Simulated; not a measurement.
Results of a calculation; reference values are marked as such.
The darmstadtium ion Ds7+ is in [Rn] 5f14 6d(3/2: 3, 5/2: 0). Level of theory: Dirac Kohn-Sham, PBE, spin-unpolarised, spherical densities, finite nucleus; Fermi nuclear charge, rms radius of each element as measured or else 0.836 A^(1/3) + 0.57 fm (a radial shooting solver on a logarithmic mesh with Libxc functionals). Sub-shells are occupied by j as written (lower j first in brackets). One electron is removed from 6d3/2, 5f5/2, 5f7/2, 6p3/2 in turn, with full relaxation. Which removal costs least, and what does each cost?

Answer. 6d3/2 98.257 eV; 6p3/2 142.91 eV; 5f7/2 157.25 eV; 5f5/2 162.84 eV. The 6d3/2 electron leaves first.

Run times: 5 timed runs behind this took 0.16 to 0.17 s of wall time each (median 0.17 s), on one thread (processor not recorded).
